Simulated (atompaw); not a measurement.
Building the PAW (atompaw) potential for gallium (PBE, scalar-relativistic).

The input file (atompaw 4.2.0.5):

```
Ga 31
GGA-PBE scalarrelativistic loggrid 1500 logderivrange -3 5 201
4 4 3 0 0 0
4 1 1
0 0 0
c
c
c
v
c
c
v
c
1
2.25 1.70 1.80 1.50
y
0.05
n
y
0.65
n
custom rrkj gramschmidtortho besselshape
2 1 troulliermartins
2.25
2.25
2.25
2.25
PWSCFOUT
UPFDX 0.0125d0 UPFXMIN -7.d0 UPFZMESH 31.d0
END
```

Command:

```bash
atompaw < Ga.input > Ga.log
```

Output (summary file):

```
[... start of the log left out ...]
   4  1      1.0000000E+00 -1.8956760E-01

 Total energy
   Total                    :    -3887.87566036634826
   Valence                  :     -153.26059149993662

 PAW parameters:
       lmax =            1
         rc =    2.2498745245581104
        irc =         1075
   rc_shape =    1.7049837479249770
    rc_vloc =    1.8082901100062492
    rc_core =    1.5030519754665737
   Vloc: Norm-conserving Troullier-Martins with l= 2;e=   1.0000E+00
   Projector type: RRKJ pseudization + Gram-Schmidt ortho.
   Bessel compensation charge shape zeroed at   1.7050E+00

 Number of basis functions     4
 No.   n  nodes  l      Energy         Cp coeff         Occ
  1    4    3    0   -0.6577190E+00  0.1000000E+01  0.2000000E+01
  2  999    4    0    0.5000000E-01 -0.1457200E-01  0.0000000E+00
  3    4    2    1   -0.1895676E+00  0.1000000E+01  0.1000000E+01
  4  999    3    1    0.6500000E+00 -0.1968472E-01  0.0000000E+00

 Eigenvalues of overlap operator (in the basis of projectors):
    1       -6.85776074E+01
    2       -2.45702669E+01
    3        2.32536935E-01
    4        3.12651184E+00

The overlap operator has at least one negative eigenvalue!
It might be not positive definite...
Program is stopping.
This probably means that your projectors are too similar
or that your PAW basis is incomplete.
Advice: try to change your input parameters (f.i. : reference energies).
```

The run stopped because the overlap operator built from these waves and projectors is not positive definite.

The run took about 7.3 s on one core of a shared server CPU.
